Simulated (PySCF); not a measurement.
**[Er(C4H4)2]− at several levels of theory**

Computed with PySCF 2.14.0 (density fitting, no spin-orbit coupling) at the geometry relaxed with r2SCAN:

```xyz
17
[Er(C4H4)2]− (singlet in the valence; each metal's 4f electrons, 11 of them, lie in its core potential, out of spins and levels)
Er   -0.0033    0.6102   -0.0053
C     1.0136    0.2142    2.3130
C    -0.2239    1.0119    2.4132
C    -0.9953   -0.2308    2.1022
C     0.2592   -0.9727    2.0236
H     2.0848    0.4516    2.3644
H    -0.4796    1.8298    3.0978
H    -2.0139   -0.5346    2.3650
H     0.5252   -1.9823    1.6818
C     1.0010   -0.2633   -2.0929
C    -0.2529   -1.0055   -2.0092
C    -1.0071    0.1757   -2.3214
C     0.2300    0.9732   -2.4284
H     2.0217   -0.5700   -2.3438
H    -0.5196   -2.0088   -1.6501
H    -2.0781    0.4113   -2.3835
H     0.4882    1.7789   -3.1264
```

| level | basis | state | HOMO (eV) | gap (eV) | charge on Er1 (e) | population of f-type functions on Er1 (polarisation alone where 4f lies in the core) | dipole about the centre of mass (D) | largest force component (eV/Å) |
| --- | --- | --- | --- | --- | --- | --- | --- | --- |
| r2SCAN | Er lcecp-1-SVP with ECP57, C def2-SVP, H def2-SVP | singlet | 0.49 | 1.80 | 0.55 | 0.04 | 2.96 | 0.03 |
| r2SCAN | Er lcecp-1-TZVP with ECP57, C def2-TZVP, H def2-TZVP | singlet | 0.38 | 1.80 | 1.04 | 0.04 | 3.13 | 0.35 |

In the lcecp rows the 4f levels are missing from HOMO and gap, and the state counts the valence alone.

Charges are Mulliken's, which hang on the basis. The relaxation used the grid (50, 194), these runs (75, 302) or, all-electron (x2c bases, spin-free X2C Hamiltonian), (99, 590).

Question: Order these levels, in the first row's basis, by the HOMO–LUMO gap they give here, smallest first.
A. revPBE
B. B3LYP
C. TPSSh
D. BLYP

Answer: D (1.20 eV), A (1.43 eV), C (2.19 eV), B (2.48 eV).

Question: And their other results?

Answer: 
```
 level    state  HOMO (eV)  gap (eV)  charge on Er1 (e)  population of f-type functions on Er1 (polarisation alone where 4f lies in the core)  dipole about the centre of mass (D)  largest force component (eV/Å)
revPBE  singlet       0.72      1.43               0.39                                                                                  0.04                                 2.86                            0.35
 TPSSh  singlet       0.29      2.19               0.53                                                                                  0.04                                 2.90                            0.06
 B3LYP  singlet      -0.06      2.48               0.39                                                                                  0.04                                 2.75                            0.12
  BLYP  singlet       0.86      1.20               0.19                                                                                  0.04                                 2.68                            0.44
```

In the first row's basis the gap widens with exact exchange: 1.2 to 1.8 eV for BLYP, revPBE, r2SCAN (none); 2.2 to 2.5 eV for TPSSh, B3LYP (a fixed share).

No frequency check is given that shows the relaxed geometry to be a minimum. An lcecp potential fixes the number of 4f electrons, so in runs with it no electron can move into or out of that shell.

The highest filled level of some runs lies above zero, as often for anions with such functionals and bases.

Cost: 6 timed runs behind this (inputs of 17 atoms) took 20 s to 2 min of wall time each (median 25 s), on 4 threads of Intel Xeon. The hosts were shared with other jobs.
